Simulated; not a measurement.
Reactions of C3H6OS, SMILES `C=C(S)OC`.

Calculated with an electronic-structure code (gas phase, PBE0-D4/def2-TZVP geometries, no zero-point term in ΔE). CCSD(T)/CBS adds triple-zeta CCSD(T) − MP2 to the extrapolated MP2 energy (def2 sets, frozen cores). This one scheme is used for every species, atoms too. DFT in def2-TZVPP. No spin–orbit coupling; open shells (•) take unrestricted orbitals. Spin–orbit coupling would lower the free atoms: a little for C, O, S. Bonds to Ge are less sure, by a few kJ/mol each and by 10 to 20 or more in all where they break to atoms, as the def2 sets lack core-valence functions. Scalar relativity is left out up to krypton. One conformer a species, not always the lowest.

```csv
reaction,r2SCAN-D4 (kcal/mol)
`C=C(S)OC` + H₂ → `C=CS` + CH₃OH,-12.0
`C=C(S)OC` + CH₄ → `C=C(C)OC` + H₂S,-2.2
`C=C(S)OC` + NH₃ → `C=C(N)S` + CH₃OH,1.0
`C=C(S)OC` → `C=C(O)SC`,-8.8
`C=C(S)OC` + `[NH2][GeH3]` → `C[NH][GeH3]` + `C=C(O)S`,0.6
`C=C(S)OC` → `[CH2]` (triplet) + `C=C(O)S`,89.5
`C=C(S)OC` + `CSS` → `CSSC` + `C=C(O)S`,-10.3
`C=C(S)OC` + HCl → `C=C(Cl)OC` + H₂S,4.8
`C=C(S)OC` → `CCC(=O)S`,-31.1
`C=C(S)OC` → 3 C• + 6 H• + O• + S•,1017.7
```

Q: Give the CCSD(T)/CBS values in the same order. (Best estimate.)

A: Computed: -14.8, -3.7, 0.9, -9.3, -0.2, 94.3, -10.5, 5.3, -29.1, 1011.4 kcal/mol.

Largest T1 diagnostic: 0.014, for `CCC(=O)S`.

Wall times of runs on species here (2 to 13 atoms): PBE0-D4/def2-TZVPP single point (19 runs), 0.05 to 9.5 s each; PBE0-D4/def2-TZVP vibrational analysis (15 runs), 0.15 s to 9.3 min each. They ran on 2 to 4 threads of various AMD EPYC, Arm Neoverse and Intel Xeon processors (where recorded). Some hosts were shared with other jobs. The program was a development build.
